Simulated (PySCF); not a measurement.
A species of formula C7H13PS has this rotational fingerprint, computed with PBE0/pcSseg-1 in PySCF (dipole) on a GFN2-xTB geometry, gas phase:

```
Rotational constants : A = 1067, B = 940.3, C = 580.7 MHz
Dipole components    : |μa| = 1.82 D, |μb| = 4.79 D, |μc| = 0.55 D
Inertial defect      : -140.80 u·Å²
κ                    : 0.48
```

Question: Which structure is it? (One computed conformer of each.)
A. `[CH3:1][CH2:2][C:3]1=[C:4]([CH:5]([CH3:6])[CH3:7])[P@@H:8]1=[S:9]` with C1–C2–C3–C4 -129°, C3–C4–C5–C6 -119°
B. `[CH3:1][P:2]([CH3:3])(=[S:4])[C:5]1=[CH:6][CH2:7][CH2:8][CH2:9]1` with C1–P2–C5–C6 119°, C5–C6–C7–C8 13°, C6–C7–C8–C9 -21°, C7–C8–C9–C5 21°, P2–C5–C9–C8 167°
C. `CC#C[P@@H](=S)C(C)(C)C`

Answer: A. It is CCC1=C(C(C)C)[P@@H]1=S, an asymmetric top, point group C1. The candidates at the same level (rigid rotor, commonest isotopes):

```
                SMILES  A (MHz)  B (MHz)  C (MHz)  μa (D)  μb (D)  μc (D)  Δ (u·Å²)  point group           rotor
CC#C[P@@H](=S)C(C)(C)C     1417    838.5    616.0    2.06    4.46    0.45   -138.83           C1  asymmetric top
     CP(C)(=S)C1=CCCC1     1925    793.2    674.1    3.48    3.56    0.06   -149.95           C1  asymmetric top
CCC1=C(C(C)C)[P@@H]1=S     1067    940.3    580.7    1.82    4.79    0.55   -140.80           C1  asymmetric top
```

`CP(C)(=S)C1=CCCC1` has A 80 % too high; `CC#C[P@@H](=S)C(C)(C)C` has A 33 % too high. No structure here is proved a minimum.

Cost: 3 timed runs behind this (PBE0/pcSseg-1 NMR shielding; inputs of 22 atoms) took 79 s to 2.5 min of wall time each, on one thread of Arm Neoverse N1 (where recorded). Some hosts were shared, so the times are rough.
